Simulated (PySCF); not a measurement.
At²⁺: excitation energy

At²⁺ [Xe] 4f14 5d10 6s2 6p3 (4S) → At²⁺ [Xe] 4f14 5d10 6s1 6p4 (4P), as a difference of total energies. Calculation: PySCF 2.14, in x2c-TZVPPall (11s7p6d3f, 83 functions); the spin-free X2C one-electron Hamiltonian (Gaussian nucleus). Correlated levels: valence: [Xe] 4f14 5d10 frozen; valence and next inner shell: [Kr] 4d10 4f14 frozen. The calculations carry no spin-orbit coupling.

```json
{"method": "UHF", "excitation energy (cm⁻¹)": "110090"}
{"method": "PBE", "excitation energy (cm⁻¹)": "113280"}
{"method": "PBE0", "excitation energy (cm⁻¹)": "112920"}
{"method": "r2SCAN", "excitation energy (cm⁻¹)": "112670"}
{"method": "B97-3", "excitation energy (cm⁻¹)": "112570"}
{"method": "CAM-B3LYP", "excitation energy (cm⁻¹)": "113510"}
{"method": "wB97X-V", "excitation energy (cm⁻¹)": "112930"}
{"method": "ROHF", "excitation energy (cm⁻¹)": "110650"}
{"method": "MP2 (valence)", "excitation energy (cm⁻¹)": "108710"}
{"method": "MP2 (valence and next inner shell)", "excitation energy (cm⁻¹)": "112670"}
{"method": "SCS-MP2 (valence and next inner shell)", "excitation energy (cm⁻¹)": "111610"}
```

Question: Estimate what SCS-MP2 (valence) gives.

Answer: 108420 cm⁻¹, closest to MP2 (valence) among the rows shown.

Question: Estimate what LDA gives.

Answer: 114490 cm⁻¹, closest to CAM-B3LYP among the rows shown.

Spin-orbit coupling is strong in these open shells (close to jj coupling). The scalar numbers leave it out and a first-order estimate fails, so it can dominate the gap to the real levels.
